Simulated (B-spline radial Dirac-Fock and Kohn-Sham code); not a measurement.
## Elastic scattering of 29.5 keV electrons by the free radium atom

Level of theory: relativistic (Dirac) partial waves in the static field of the Dirac-Fock atom with Furness-McCarthy exchange, without polarisation or absorption potentials; an atomic code on a B-spline grid.

Input of the calculation (task.json; shells as n, l, electrons):

```json
{"items": [{
  "Z": 88,
  "q": 0,
  "cfg": [[1, 0, 2], [2, 0, 2], [2, 1, 6], [3, 0, 2], [3, 1, 6], [3, 2, 10], [4, 0, 2], [4, 1, 6], [4, 2, 10], [4, 3, 14], [5, 0, 2], [5, 1, 6], [5, 2, 10], [6, 0, 2], [6, 1, 6], [7, 0, 2]],
  "A": 226,
  "rrms": 5.7211,
  "do": "elastic",
  "energies": [[29500.0, 0]],
  "theta": [0, 10, 20, 30, 40, 50, 60, 70, 80, 90, 100, 110, 120, 130, 140, 150, 160, 170, 180]
}]}
```

Launch: `python xray2_run.py task.json out`

```
θ (°)  dσ/dΩ (a₀²/sr)  Sherman function
    0            1280             0.000
   10            1.30             0.001
   20           0.159            -0.006
   30          0.0448            -0.004
   40          0.0174             0.030
   50         0.00846             0.085
   60         0.00482             0.118
   70         0.00313             0.085
   80         0.00228            -0.021
   90         0.00183            -0.165
  100         0.00160            -0.294
  110         0.00149            -0.373
  120         0.00146            -0.394
  130         0.00146            -0.368
  140         0.00148            -0.314
  150         0.00151            -0.243
  160         0.00154            -0.164
  170         0.00155            -0.083
  180         0.00156             0.000
```

The total elastic cross section is 2.32 a₀², the first transport cross section 0.0390 a₀² and the second, weighted with (3/2) sin²θ, 0.0726 a₀². The mean deflection is ⟨1 − cos θ⟩ = 0.0169, and 0.42 % of the collisions scatter beyond 90°.

On this grid of angles the cross section has a minimum near 120°.
